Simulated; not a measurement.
Relaxation of C8H24Si9, a nanocrystal cut from zinc blende SiC (hydrogen-capped) with RKS PBE-D4/def2-SVP.

```sh
$ dft run in.yaml --threads 2 --pin off --events-out ev --progress --plain --max-ram 22528MiB --backend cuda --devices 0, --max-vram 18GiB
```

```yaml
crystal:
  periodic: [false, false, false]
  atoms:
    - {symbol: C, position_ang: [-1.481730, -2.226510, 2.418070]}
    - {symbol: C, position_ang: [1.040950, -2.337040, -0.107050]}
    - {symbol: C, position_ang: [-1.269990, 2.025900, -2.140630]}
    - {symbol: C, position_ang: [0.898410, -0.103610, -2.188910]}
    - {symbol: C, position_ang: [-1.289360, -0.198380, 0.009360]}
    - {symbol: C, position_ang: [0.902390, -0.235980, 2.190900]}
    - {symbol: C, position_ang: [0.886350, 2.024010, 0.005050]}
    - {symbol: C, position_ang: [3.112440, -0.115180, 0.039260]}
    - {symbol: Si, position_ang: [-2.433930, -1.243640, 1.104370]}
    - {symbol: Si, position_ang: [-2.380600, 0.914420, -1.078370]}
    - {symbol: Si, position_ang: [-0.168880, -1.266480, -1.114770]}
    - {symbol: Si, position_ang: [-0.180210, -1.239690, 3.378830]}
    - {symbol: Si, position_ang: [2.059060, -1.287840, 1.103870]}
    - {symbol: Si, position_ang: [-0.192170, 0.978460, -3.296170]}
    - {symbol: Si, position_ang: [-0.204570, 3.154980, -1.051170]}
    - {symbol: Si, position_ang: [2.028830, 0.968490, -1.091220]}
    - {symbol: Si, position_ang: [-0.185540, 0.903220, 1.114770]}
    - {symbol: H, position_ang: [-2.200250, -2.638810, 3.123040]}
    - {symbol: H, position_ang: [-1.004970, -3.083960, 1.949220]}
    - {symbol: H, position_ang: [1.713540, -2.851380, -0.790450]}
    - {symbol: H, position_ang: [0.502810, -3.115510, 0.423930]}
    - {symbol: H, position_ang: [-1.914810, 2.655130, -2.753300]}
    - {symbol: H, position_ang: [1.528240, -0.721410, -2.829570]}
    - {symbol: H, position_ang: [1.539170, 0.400430, 2.807490]}
    - {symbol: H, position_ang: [1.507010, 2.648720, 0.647730]}
    - {symbol: H, position_ang: [3.812630, -0.692210, -0.560220]}
    - {symbol: H, position_ang: [3.717380, 0.523370, 0.679440]}
    - {symbol: H, position_ang: [-3.226710, -2.174150, 0.275670]}
    - {symbol: H, position_ang: [-3.390550, -0.365710, 1.805110]}
    - {symbol: H, position_ang: [-3.256160, 0.094600, -1.939200]}
    - {symbol: H, position_ang: [-3.269040, 1.746100, -0.242550]}
    - {symbol: H, position_ang: [-0.996830, -2.152160, -1.976880]}
    - {symbol: H, position_ang: [0.651060, -2.155080, 4.186700]}
    - {symbol: H, position_ang: [-0.858190, -0.328950, 4.319430]}
    - {symbol: H, position_ang: [2.931040, -2.146630, 1.943400]}
    - {symbol: H, position_ang: [-1.029150, 0.145580, -4.181670]}
    - {symbol: H, position_ang: [0.629810, 1.838960, -4.169190]}
    - {symbol: H, position_ang: [0.626720, 4.048070, -1.883070]}
    - {symbol: H, position_ang: [-1.045680, 4.022120, -0.203380]}
    - {symbol: H, position_ang: [2.909810, 1.823070, -1.926740]}
    - {symbol: H, position_ang: [-1.018340, 1.764680, 1.998850]}
basis:
  gaussian: {orbitals: def2-SVP}
hamiltonian: {xc: pbe, dispersion: d4}
scf: {lower_state_search: "off"}
output: {orbitals: {seedname: orbitals}}
relax: {f_tol: 0.03, max_steps: 70}
```

Hardware: 2 threads of AMD EPYC 7R13 on a shared host and a share (18 GiB) of an NVIDIA H100 80GB HBM3. Wall time 16 s.

Positions (Å) and forces (eV/Å) at steps 1, 2, 3, 4 of 4:

```xyz
41
step=1 energy=-79516.3978 eV
C    -1.482   -2.227    2.418    0.179    0.785   -0.161
C     1.041   -2.337   -0.107   -0.245    0.905    0.270
C    -1.270    2.026   -2.141    0.329   -0.307    0.291
C     0.898   -0.104   -2.189   -0.433    0.430    0.412
C    -1.289   -0.198    0.009    0.012    0.002    0.024
C     0.902   -0.236    2.191   -0.465   -0.438   -0.480
C     0.886    2.024    0.005   -0.419   -0.421   -0.438
C     3.112   -0.115    0.039   -0.974   -0.066   -0.017
Si   -2.434   -1.244    1.104    0.603   -0.125    0.171
Si   -2.381    0.914   -1.078    0.602    0.072   -0.065
Si   -0.169   -1.266   -1.115    0.510    0.192    0.258
Si   -0.180   -1.240    3.379   -0.044   -0.055   -0.618
Si    2.059   -1.288    1.104   -0.209    0.391   -0.453
Si   -0.192    0.978   -3.296    0.059    0.005    0.660
Si   -0.205    3.155   -1.051    0.037   -0.651   -0.025
Si    2.029    0.968   -1.091   -0.204   -0.412    0.455
Si   -0.186    0.903    1.115    0.473   -0.267   -0.256
H    -2.200   -2.639    3.123   -0.561   -0.244    0.533
H    -1.005   -3.084    1.949    0.381   -0.580   -0.370
H     1.714   -2.851   -0.790    0.504   -0.285   -0.558
H     0.503   -3.116    0.424   -0.455   -0.600    0.430
H    -1.915    2.655   -2.753   -0.506    0.459   -0.449
H     1.528   -0.721   -2.830    0.446   -0.485   -0.442
H     1.539    0.400    2.807    0.456    0.470    0.435
H     1.507    2.649    0.648    0.440    0.428    0.503
H     3.813   -0.692   -0.560    0.481   -0.479   -0.495
H     3.717    0.523    0.679    0.399    0.537    0.479
H    -3.227   -2.174    0.276   -0.277   -0.355   -0.377
H    -3.391   -0.366    1.805   -0.354    0.420    0.249
H    -3.256    0.095   -1.939   -0.304   -0.371   -0.358
H    -3.269    1.746   -0.243   -0.300    0.326    0.390
H    -0.997   -2.152   -1.977   -0.287   -0.156   -0.225
H     0.651   -2.155    4.187    0.347   -0.376    0.297
H    -0.858   -0.329    4.319   -0.301    0.404    0.355
H     2.931   -2.147    1.943    0.230   -0.261    0.301
H    -1.029    0.146   -4.182   -0.371   -0.355   -0.316
H     0.630    1.839   -4.169    0.349    0.380   -0.321
H     0.627    4.048   -1.883    0.342    0.323   -0.359
H    -1.046    4.022   -0.203   -0.383    0.301    0.357
H     2.910    1.823   -1.927    0.190    0.295   -0.285
H    -1.018    1.765    1.999   -0.279    0.165    0.200
41
step=2 energy=-79516.6149 eV
C    -1.473   -2.237    2.420    0.033    0.226   -0.043
C     1.020   -2.343   -0.078   -0.037    0.302    0.000
C    -1.281    2.041   -2.159    0.155   -0.135    0.131
C     0.903   -0.100   -2.192   -0.115    0.093    0.219
C    -1.283   -0.196    0.008    0.143    0.016   -0.023
C     0.908   -0.239    2.196   -0.112   -0.085   -0.205
C     0.888    2.030    0.004   -0.130   -0.211   -0.101
C     3.117   -0.122    0.036   -0.321   -0.033   -0.033
Si   -2.422   -1.252    1.105    0.168   -0.001    0.019
Si   -2.373    0.919   -1.086    0.138    0.002    0.016
Si   -0.156   -1.261   -1.109    0.012    0.016    0.044
Si   -0.173   -1.248    3.382   -0.016    0.008   -0.190
Si    2.061   -1.285    1.103   -0.054    0.081   -0.050
Si   -0.186    0.990   -3.297   -0.032   -0.026    0.148
Si   -0.207    3.155   -1.060   -0.024   -0.134   -0.001
Si    2.028    0.963   -1.083    0.011   -0.064    0.062
Si   -0.169    0.896    1.110    0.008   -0.029   -0.005
H    -2.209   -2.648    3.135   -0.146   -0.072    0.140
H    -0.985   -3.104    1.942    0.077   -0.157   -0.082
H     1.697   -2.865   -0.778    0.144   -0.111   -0.151
H     0.462   -3.125    0.466   -0.095   -0.128    0.085
H    -1.943    2.676   -2.779   -0.118    0.114   -0.111
H     1.540   -0.735   -2.838    0.129   -0.117   -0.135
H     1.553    0.411    2.820    0.126    0.134    0.131
H     1.514    2.661    0.664    0.122    0.130    0.125
H     3.815   -0.715   -0.582    0.126   -0.115   -0.132
H     3.732    0.534    0.678    0.110    0.123    0.130
H    -3.214   -2.189    0.242   -0.084   -0.096   -0.089
H    -3.384   -0.336    1.801   -0.108    0.087    0.076
H    -3.246    0.069   -1.960   -0.099   -0.092   -0.083
H    -3.258    1.757   -0.213   -0.099    0.080    0.090
H    -1.025   -2.124   -1.981   -0.055   -0.063   -0.073
H     0.676   -2.179    4.196    0.092   -0.090    0.091
H    -0.872   -0.314    4.324   -0.076    0.096    0.106
H     2.928   -2.153    1.971    0.083   -0.074    0.070
H    -1.045    0.138   -4.183   -0.077   -0.096   -0.111
H     0.654    1.873   -4.172    0.101    0.084   -0.090
H     0.639    4.054   -1.911    0.095    0.102   -0.076
H    -1.077    4.017   -0.194   -0.082    0.096    0.099
H     2.890    1.845   -1.943    0.074    0.079   -0.068
H    -1.043    1.744    1.995   -0.066    0.059    0.070
41
step=3 energy=-79516.6339 eV
C    -1.482   -2.231    2.427   -0.005    0.002   -0.001
C     1.027   -2.340   -0.091   -0.037   -0.001   -0.002
C    -1.277    2.035   -2.153   -0.028    0.014   -0.019
C     0.907   -0.103   -2.187   -0.022    0.001   -0.012
C    -1.275   -0.198    0.008   -0.015   -0.008    0.007
C     0.909   -0.234    2.190   -0.020    0.008   -0.006
C     0.887    2.025    0.008   -0.015    0.009    0.028
C     3.115   -0.127    0.027   -0.009    0.024   -0.002
Si   -2.422   -1.250    1.102   -0.010   -0.014    0.006
Si   -2.374    0.914   -1.081   -0.004   -0.003   -0.001
Si   -0.158   -1.266   -1.116    0.057    0.027    0.038
Si   -0.175   -1.240    3.379    0.012   -0.012    0.029
Si    2.061   -1.284    1.100   -0.001    0.017   -0.031
Si   -0.185    0.982   -3.296    0.031    0.003   -0.009
Si   -0.210    3.154   -1.051    0.022    0.008   -0.009
Si    2.032    0.967   -1.083   -0.013   -0.043    0.023
Si   -0.176    0.901    1.117    0.057   -0.035   -0.046
H    -2.227   -2.628    3.150    0.014    0.004   -0.005
H    -1.000   -3.114    1.956   -0.005    0.000    0.005
H     1.713   -2.856   -0.799   -0.005   -0.002    0.015
H     0.471   -3.132    0.450    0.005   -0.020    0.001
H    -1.942    2.673   -2.777   -0.002    0.004   -0.005
H     1.550   -0.738   -2.838   -0.001    0.004   -0.003
H     1.558    0.420    2.819   -0.001   -0.011    0.006
H     1.515    2.662    0.673    0.002    0.007   -0.003
H     3.809   -0.726   -0.601   -0.001    0.007    0.010
H     3.740    0.528    0.673    0.014   -0.013   -0.007
H    -3.218   -2.194    0.232    0.005    0.004    0.006
H    -3.394   -0.330    1.799    0.001   -0.003   -0.011
H    -3.255    0.056   -1.956    0.002    0.010    0.005
H    -3.267    1.754   -0.200    0.007   -0.004   -0.010
H    -1.028   -2.131   -1.999    0.006    0.015    0.014
H     0.681   -2.173    4.202   -0.007    0.005    0.000
H    -0.877   -0.300    4.327    0.007    0.001   -0.006
H     2.936   -2.157    1.970   -0.012    0.008   -0.004
H    -1.040    0.122   -4.195    0.002    0.013    0.008
H     0.668    1.868   -4.172   -0.012    0.002   -0.001
H     0.646    4.064   -1.900   -0.014    0.001    0.005
H    -1.083    4.021   -0.175   -0.001   -0.011   -0.010
H     2.896    1.858   -1.946   -0.013   -0.005    0.013
H    -1.058    1.748    2.007    0.009   -0.015   -0.015
41
step=4 energy=-79516.6353 eV
C    -1.482   -2.227    2.432   -0.001   -0.009    0.004
C     1.022   -2.342   -0.089    0.008   -0.023    0.001
C    -1.278    2.036   -2.156    0.001    0.001   -0.004
C     0.907   -0.100   -2.188    0.000    0.004   -0.003
C    -1.275   -0.200    0.006   -0.005    0.001   -0.002
C     0.911   -0.237    2.189    0.002   -0.008    0.000
C     0.885    2.026    0.010    0.004    0.004   -0.010
C     3.114   -0.129    0.025    0.022   -0.002    0.001
Si   -2.420   -1.254    1.101    0.005   -0.002   -0.005
Si   -2.372    0.914   -1.083    0.001    0.000    0.005
Si   -0.155   -1.264   -1.116   -0.005   -0.005    0.002
Si   -0.173   -1.238    3.383    0.002    0.004   -0.006
Si    2.061   -1.287    1.097   -0.008    0.002    0.001
Si   -0.181    0.987   -3.297   -0.002    0.001    0.001
Si   -0.212    3.155   -1.051   -0.002   -0.003    0.007
Si    2.031    0.967   -1.081   -0.004    0.003    0.005
Si   -0.173    0.896    1.114    0.003    0.000    0.005
H    -2.227   -2.620    3.158   -0.003    0.005    0.002
H    -1.003   -3.115    1.967    0.002    0.007    0.000
H     1.707   -2.866   -0.793    0.004    0.012   -0.004
H     0.466   -3.135    0.453   -0.007    0.015    0.004
H    -1.944    2.675   -2.780    0.000    0.000    0.001
H     1.551   -0.734   -2.840    0.000    0.000    0.003
H     1.561    0.416    2.818    0.000    0.000   -0.002
H     1.513    2.665    0.673   -0.001   -0.003   -0.002
H     3.807   -0.729   -0.605   -0.015   -0.003   -0.005
H     3.748    0.520    0.669   -0.011    0.002    0.004
H    -3.207   -2.205    0.232    0.001    0.000    0.000
H    -3.400   -0.335    1.788   -0.002    0.000   -0.003
H    -3.256    0.058   -1.957    0.000    0.000    0.000
H    -3.263    1.756   -0.203    0.000   -0.001    0.000
H    -1.026   -2.126   -1.999    0.000    0.000   -0.002
H     0.680   -2.171    4.209    0.002    0.001    0.002
H    -0.870   -0.291    4.327    0.001    0.001    0.001
H     2.935   -2.158    1.968    0.001   -0.001   -0.001
H    -1.036    0.130   -4.199    0.003    0.001   -0.001
H     0.668    1.876   -4.172    0.002   -0.001    0.001
H     0.639    4.071   -1.896    0.001    0.001   -0.001
H    -1.090    4.014   -0.175    0.001   -0.002   -0.001
H     2.895    1.860   -1.940    0.000    0.001    0.000
H    -1.057    1.740    2.004    0.000    0.000    0.000
```
